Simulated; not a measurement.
Species: Rn XIV. Configuration: [Xe] 4f14 5d5. Method: non-relativistic Kohn-Sham, TPSS, spin-polarised, spherical densities, point nucleus; open shells are filled with parallel spins first (spin-orbit coupling, left out, can overturn this in heavy ions); meta-GGA in the generalised Kohn-Sham scheme; relativity is left out, which matters for an element this heavy; computed with a radial shooting solver on a logarithmic mesh with Libxc functionals.

Normalised radial functions P(r) = r R(r), r in bohr:

r	5s up	5p up	5p down
0.002272	0.1185	0.0074	0.0074
0.002603	0.1317	0.0096	0.0096
0.002982	0.1457	0.0123	0.0124
0.003417	0.1603	0.0159	0.0160
0.003914	0.1751	0.0204	0.0205
0.004485	0.1899	0.0261	0.0263
0.005097	0.2031	0.0329	0.0331
0.005839	0.2159	0.0417	0.0420
0.00669	0.2263	0.0528	0.0531
0.007665	0.2334	0.0663	0.0668
0.008781	0.2357	0.0829	0.0834
0.01006	0.2316	0.1027	0.1034
0.01153	0.2195	0.1262	0.1271
0.01321	0.1977	0.1535	0.1545
0.01513	0.1645	0.1844	0.1857
0.01733	0.1189	0.2185	0.2200
0.01986	0.0603	0.2546	0.2563
0.02275	-0.0103	0.2906	0.2926
0.02607	-0.0904	0.3238	0.3260
0.02986	-0.1752	0.3499	0.3523
0.03421	-0.2574	0.3639	0.3663
0.0392	-0.3270	0.3595	0.3619
0.04491	-0.3719	0.3303	0.3325
0.05145	-0.3794	0.2710	0.2727
0.05895	-0.3383	0.1782	0.1793
0.06753	-0.2426	0.0533	0.0535
0.07737	-0.0947	-0.0959	-0.0967
0.08864	0.0908	-0.2535	-0.2554
0.1016	0.2857	-0.3953	-0.3980
0.1164	0.4498	-0.4911	-0.4945
0.1333	0.5378	-0.5105	-0.5138
0.1527	0.5111	-0.4308	-0.4333
0.175	0.3520	-0.2472	-0.2482
0.2005	0.0767	0.0194	0.0203
0.2297	-0.2595	0.3197	0.3228
0.2631	-0.5701	0.5831	0.5877
0.3015	-0.7585	0.7333	0.7382
0.3454	-0.7496	0.7119	0.7155
0.3925	-0.5375	0.5167	0.5174
0.4497	-0.1309	0.1507	0.1472
0.5152	0.3727	-0.3077	-0.3150
0.5903	0.8543	-0.7609	-0.7696
0.6763	1.2033	-1.1125	-1.1184
0.7748	1.3495	-1.2926	-1.2927
0.8877	1.2837	-1.2784	-1.2735
1.017	1.0586	-1.1022	-1.0977
1.165	0.7622	-0.8358	-0.8317
1.335	0.4760	-0.5542	-0.5526
1.529	0.2551	-0.3183	-0.3207
1.752	0.1164	-0.1572	-0.1603
2.007	0.0444	-0.0656	-0.0676
2.3	0.0138	-0.0226	-0.0235
2.635	0.0034	-0.0062	-0.0066
3.019	0.0006	-0.0013	-0.0015

5s up: eigenvalue -377.92 eV, 4 radial nodes at r = 0.0223, 0.0831, 0.207, 0.467 bohr, <r> = 0.831 bohr, 90 % of the charge inside 1.16 bohr. 5p up: eigenvalue -335.29 eV, 3 radial nodes at r = 0.0710, 0.199, 0.471 bohr, <r> = 0.866 bohr, 90 % of the charge inside 1.22 bohr. 5p down: eigenvalue -328.95 eV, 3 radial nodes at r = 0.0710, 0.199, 0.470 bohr, <r> = 0.865 bohr, 90 % of the charge inside 1.22 bohr.

Timing: the calculation behind this needed 0.28 s of wall time on one thread (processor not recorded).
